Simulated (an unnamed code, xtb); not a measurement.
**Two isomers of C3H3BrClF**

Structure X: `F/C(=C\Cl)CBr`, a singlet. Structure Y: `F/C(Br)=C/CCl`, a singlet. Both are isolated molecules in the gas phase, relaxed with PBE-D3(BJ)/def2-SVP; the shapes shown needn't be the lowest conformers.

X (Å):

```json
{"atom": "C", "x (Å)": "-0.0455", "y (Å)": "-0.7247", "z (Å)": "-1.3846"}
{"atom": "C", "x (Å)": "-0.1114", "y (Å)": "-1.5091", "z (Å)": "-0.2933"}
{"atom": "C", "x (Å)": "0.9104", "y (Å)": "-0.8101", "z (Å)": "-2.5354"}
{"atom": "Br", "x (Å)": "2.2122", "y (Å)": "-2.2547", "z (Å)": "-2.4163"}
{"atom": "Cl", "x (Å)": "-1.2842", "y (Å)": "-1.2702", "z (Å)": "0.9499"}
{"atom": "F", "x (Å)": "-0.9036", "y (Å)": "0.2991", "z (Å)": "-1.5627"}
{"atom": "H", "x (Å)": "0.5908", "y (Å)": "-2.3408", "z (Å)": "-0.1540"}
{"atom": "H", "x (Å)": "1.4836", "y (Å)": "0.1350", "z (Å)": "-2.6219"}
{"atom": "H", "x (Å)": "0.3506", "y (Å)": "-0.9565", "z (Å)": "-3.4811"}
```

Y (Å):

```xyz
9

C    -1.5751    0.5144    0.4004
C    -0.6123   -0.3179    0.8388
C    -0.5442   -1.7779    0.5792
Br   -3.0548    0.0204   -0.6737
Cl   -0.8695   -2.7354    2.0977
F    -1.5706    1.8140    0.6851
H     0.1653    0.1431    1.4693
H    -1.2909   -2.0988   -0.1702
H     0.4650   -2.0836    0.2429
```

Problem. Which of the two would you expect CCSD(T)/def2-SVP + ΔMP2/def2-TZVPP electronic energies to favour?

Solution. Too close to call at this level: CCSD(T)/def2-SVP + ΔMP2/def2-TZVPP gives E(Y) − E(X) = +0.94 kcal/mol.

Level by level:

| level | geometry | E(Y) − E(X) (kcal/mol) | departure from the last row (kcal/mol) | job, with rough time for the two |
| --- | --- | --- | --- | --- |
| GFN2-xTB | GFN2-xTB | +0.85 | −0.10 | optimisation |
| HF/STO-3G | GFN2-xTB | −6.72 | −7.67 | single point, 0.92 s |
| r2SCAN-D4/def2-SVP | GFN2-xTB | +0.20 | −0.74 | single point, 5.1 s |
| PBE-D3(BJ)/def2-SVP | PBE-D3(BJ)/def2-SVP | −0.29 | −1.23 | optimisation, 30 s |
| HF/def2-SVP | PBE-D3(BJ)/def2-SVP | +2.36 | +1.41 | part of the CCSD(T) run |
| MP2/def2-SVP | PBE-D3(BJ)/def2-SVP | +1.14 | +0.19 | part of the CCSD(T) run |
| CCSD(T)/def2-SVP | PBE-D3(BJ)/def2-SVP | +1.42 | +0.47 | single point |
| CCSD(T)/def2-SVP + ΔMP2/def2-TZVPP | PBE-D3(BJ)/def2-SVP | +0.94 |  | single point, 75 s |

As drawn, both hold the same kinds of bond in the same numbers.

The largest departure from CCSD(T)/def2-SVP + ΔMP2/def2-TZVPP is that of HF/STO-3G, 7.67 kcal/mol. The last row adds to CCSD(T) the change of the MP2 difference between the two basis sets, here −0.47 kcal/mol.

With thermal terms from frequencies at re-optimised GFN2-xTB minima (ideal gas, soft modes damped towards free rotors, one conformer each, 298.15 K, 1 atm): on the last row, ΔE + ΔZPE = +1.14, ΔH = +1.08, ΔG = +1.30 kcal/mol.

The correlated steps freeze 18 core orbitals; the filled d shell of Br is correlated, in a basis made for valence electrons. Codes used: unnamed code, xtb 6.7.1; the last row on 2 threads of Intel(R) Xeon(R) Processor @ 2.70GHz on a shared host.
